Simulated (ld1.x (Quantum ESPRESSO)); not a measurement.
**How hard is this radium TM potential?**

- Element: Ra
- Generator: ld1.x (Quantum ESPRESSO) 7.5
- Type: norm-conserving Troullier–Martins (Kleinman–Bylander form)
- Functional: PBEsol
- Relativity: scalar-relativistic
- Frozen core: [Rn]
- Valence charge: 2
- Reference configuration: 6d0 7s2 7p0
- Partial waves: 7s (bound): rc 4.20 bohr; 6d (bound, empty): rc 4.20 bohr; 7p (bound, empty): rc 4.00 bohr
- Local potential: the p channel
- Core correction: none

The pseudo-atom Hamiltonian at the reference potential is diagonalised in spherical Bessel functions j_l(qr) that vanish at 20 bohr, with q² up to the cutoff. All-electron valence levels (Ry): 7s -0.2430, 6d -0.0975, 7p -0.0727.

How do the lowest levels (Ry) of each channel move with the cutoff, and are there ghosts?

```csv
cutoff (Ry),s #1,s #2,d #1,p #1,f #1,Σ f·Δε (mRy)
8,-1.7050,-0.2430,-0.0974,-0.0724,0.0867,0.1
10,-1.7059,-0.2430,-0.0975,-0.0725,0.0867,0.1
400,-1.7088,-0.2430,-0.0975,-0.0726,0.0867,0.0
```

Result: ghost state, extra bound levels that the all-electron valence spectrum of the same l lacks: s at -23.3 eV (a true bound ghost makes a file unfit for plane-wave use); 10 mRy is reached at 6 Ry and 1 mRy at 6 Ry.

The run behind this needed 4.3 s (wall time) on one thread (processor not recorded).
